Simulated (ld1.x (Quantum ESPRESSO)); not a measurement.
# Building the TM potential for Pu (Z = 94) (BLYP, scalar-relativistic).

```
Element                 : Pu (Z = 94)
Generator               : ld1.x (Quantum ESPRESSO) 7.5
Type                    : norm-conserving Troullier–Martins (Kleinman–Bylander form)
Functional              : BLYP
Relativity              : scalar-relativistic
Frozen core             : [Xe] 4f14 5d10
Valence charge          : 16
Reference configuration : 5f6 6s2 6p6 6d0 7s1 7p0 (charge +1)
Partial waves           : 6s (bound): rc 1.75 bohr; 6d (bound, empty): rc 4.20 bohr; 5f (bound): rc 1.30 bohr; 6p (bound): rc 1.75 bohr
Local potential         : the p channel
Core correction         : a·sin(br)/r model core inside 0.60 bohr
```

Occupied shells without a wave of their own: 7s. They enter only through the test configuration that unscreens the potential, and ld1.x also counts them in the model core charge.

Poles of the logarithmic derivatives, all-electron (AE) and pseudo (PS). s: poles at -0.3, 2.6 (AE) and -0.3, 2.5 (PS) Ry. p: poles at 0.5, 3.7 (AE) and 0.5, 3.6 (PS) Ry. d: poles at -0.3, 1.8 (AE) and -0.3, 1.8 (PS) Ry. f: poles at -0.6, 1.2, 3.8 (AE) and -0.6, 1.2, 4.0 (PS) Ry. Test radius 4.54 bohr.

* Cutoffs needed: 140 Ry and 160 Ry (the cutoffs (Ry, on a coarse ladder) from which the occupation-weighted sum of valence levels, in a spherical-Bessel basis at the reference potential, stays within 10 and 1 mRy of its value at 400 Ry)
* Ghost test: no extra level below or beside the all-electron valence levels (s, d, f, p tested) (spherical-Bessel basis up to 400 Ry, 20 bohr box)
* Largest excitation error: -406 meV (all-electron minus pseudo) for 5f5 6s2 6p6 6d0 7s0 7p0, out of 7 test configurations

ld1.x takes every shell without a wave as core, so the model core holds the 7s electrons as well and exchange and correlation see them twice. This cancels in the reference configuration, but the file is broken for other ones, and its errors say nothing about a proper core correction.

Cost: the calculation behind this took 4.5 s (wall time) on one thread (processor not recorded).
